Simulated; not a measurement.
Calculated with an electronic-structure code (gas phase, PBE0-D4/def2-TZVP geometries, no zero-point term in ΔE). CCSD(T)/CBS adds triple-zeta CCSD(T) − MP2 to the extrapolated MP2 energy (def2 sets, frozen cores). Functionals use def2-TZVPP. B3LYP here is the variant with VWN-RPA as its local correlation; programs differ in this. HSE06 is defined as in plane-wave codes. def2 core potentials past Kr. For Ge, Zr outer-core shells are correlated without core-valence functions, which leaves a few kJ/mol of doubt a bond. Scalar relativity is left out up to krypton. Each species was taken in one conformer, which may not be the lowest.

Consider the substitution at a C–N bond: `B[N]([GeH3])CC` + `C[NH][Zr]([OH])([OH])[OH]` → `CC[N](C)[Zr]([OH])([OH])[OH]` + `B[NH][GeH3]`.

```
             level  ΔE (kJ/mol)  difference from CCSD(T)/CBS
            PBE-D4         -7.3                         -1.3
         revPBE-D4         -7.2                         -1.2
           BLYP-D4         -6.9                         -0.9
         r2SCAN-D4         -7.8                         -1.8
            B97M-V         -9.2                         -3.2
           PBE0-D4         -7.1                         -1.1
          B3LYP-D4         -7.0                         -1.0
        r2SCANh-D4         -7.7                         -1.7
        r2SCAN0-D4         -7.5                         -1.5
          HSE06-D4         -7.2                         -1.2
          BHLYP-D4         -7.2                         -1.2
      CAM-B3LYP-D4         -6.8                         -0.8
           ωB97X-V         -6.6                         -0.6
           ωB97M-V         -6.2                         -0.2
            B2PLYP         -7.3                         -1.3
          PBE-QIDH         -7.5                         -1.5
               PBE         -6.3                         -0.3
            r2SCAN         -7.1                         -1.1
             B3LYP         -5.8                          0.2
           r2SCANh         -7.0                         -1.0
             HSE06         -6.2                         -0.2
             BHLYP         -6.1                         -0.1
         CAM-B3LYP         -5.7                          0.3
           LC-ωPBE         -4.3                          1.7
RPA@PBE/def2-TZVPP         -8.0                         -2.0
       HF/def2-SVP         -7.5                         -1.5
      MP2/def2-SVP        -13.1                         -7.1
     CCSD/def2-SVP        -11.1                         -5.1
  CCSD(T)/def2-SVP        -12.0                         -6.0
     HF/def2-TZVPP         -5.2                          0.8
    MP2/def2-TZVPP         -9.2                         -3.2
SCS-MP2/def2-TZVPP         -7.8                         -1.8
   CCSD/def2-TZVPP         -7.2                         -1.2
CCSD(T)/def2-TZVPP         -8.3                         -2.3
     HF/def2-QZVPP         -5.0                          1.0
    MP2/def2-QZVPP         -7.9                         -1.9
SCS-MP2/def2-QZVPP         -6.7                         -0.7
      HF/CBS(def2)         -5.0                          1.0
     MP2/CBS(def2)         -7.0                         -1.0
    CCSD/CBS(def2)         -4.9                          1.1
       CCSD(T)/CBS         -6.0                            0
```

Largest T1 diagnostic among the species: 0.016.

Leaving LDA and LC-ωPBE aside and taking each functional with its dispersion term where it has one, the values spread over 3.0 kJ/mol, from B97M-V to ωB97M-V. In def2-TZVPP, CCSD(T) changes the Hartree–Fock value by −3.1 kJ/mol (the triples alone add −1.1 kJ/mol) and MP2 changes it by −4.0 kJ/mol.

CCSD(T)/CBS has its own doubt, a few kJ/mol and more with outer-core shells, so smaller differences from it don't rank the levels.

Wall-clock times of runs on species here (9 to 19 atoms): HSE06-D4/def2-TZVPP single point, 3.1 s on 2 threads; BLYP-D4/def2-TZVPP single point (4 runs), 1.9 to 6.5 s each on 2 to 8 threads, plus one NVIDIA H100 GPU for 2 of the runs; r2SCAN0-D4/def2-TZVPP single point (4 runs), 4.2 to 4.8 s each on 2 to 8 threads, plus one NVIDIA H100 GPU for 2 of the runs; LC-wPBE/def2-TZVPP single point (3 runs), 2.4 to 6.5 s each on 2 to 8 threads, plus one NVIDIA H100 GPU for 2 of the runs; wB97M-V/def2-TZVPP single point (4 runs), 9.5 to 13 s each on 2 to 8 threads, plus one NVIDIA H100 GPU for 2 of the runs; PBE0-D4/def2-TZVP vibrational analysis (3 runs), 1.7 to 2.7 min each on 2 to 8 threads, plus one NVIDIA H100 GPU for one of the runs. They ran on AMD EPYC 7R13 or Arm Neoverse V2 (where recorded). Some hosts and some GPUs were shared, so the times are rough. The program was a development build.
